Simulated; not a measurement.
Reaction (ligand exchange at a B–Se bond): `CB(F)[SeH]` + `BNC` → `BN(C)B(C)F` + H₂Se

Gas-phase electronic energies from the program, PBE0-D4/def2-TZVP geometries. CCSD(T)/CBS adds triple-zeta CCSD(T) − MP2 to the extrapolated MP2 energy (def2 sets, frozen cores). DFT in def2-TZVPP. B3LYP here is the variant with VWN-RPA as its local correlation; programs differ in this. HSE06 is defined as in plane-wave codes. For Se outer-core shells are correlated without core-valence functions, which leaves a few kJ/mol of doubt a bond. Scalar relativity is left out up to krypton. Each species was taken in one conformer, which may not be the lowest.

```csv
level,ΔE (kJ/mol)
r2SCAN-D4,-15.8
B3LYP-D4,-20.3
ωB97X-V,-21.9
B2PLYP,-18.3
r2SCAN0,-18.2
HSE06,-12.3
RPA@PBE/def2-TZVPP,-22.2
CCSD/CBS(def2),-22.4
```

Problem. What does CCSD(T)/CBS give? (Estimate.)

Solution. The program gave: -20.8 kJ/mol. The listed levels differ from it by 5.0, 0.5, -1.1, 2.5, 2.6, 8.5, -1.4, -1.6 kJ/mol.

Largest T1 diagnostic among the species: 0.012.

In def2-TZVPP, CCSD(T) changes the Hartree–Fock value by +6.5 kJ/mol (the triples alone add +1.6 kJ/mol) and MP2 changes it by +9.5 kJ/mol. Leaving LDA and LC-ωPBE aside and taking each functional with its dispersion term where it has one, the values, not all of them listed here, spread over 17.0 kJ/mol, from BHLYP-D4 to PBE-D4. LDA lies −11.8 kJ/mol from PBE without D4.

CCSD(T)/CBS has its own doubt, a few kJ/mol and more with outer-core shells, so smaller differences from it don't rank the levels.

Wall-clock times of runs on species here (3 to 14 atoms): LC-wPBE/def2-TZVPP single point (3 runs), 0.72 to 3.6 s each; BHLYP-D4/def2-TZVPP single point (4 runs), 0.55 to 4 s each; wB97X-V/def2-TZVPP single point (4 runs), 1.3 to 10 s each; PBE0-D4/def2-TZVP vibrational analysis (4 runs), 4.5 s to 4.3 min each. They ran on 2 to 4 threads of various AMD EPYC and Arm Neoverse processors (where recorded). Some hosts were shared, and the program was a development build.
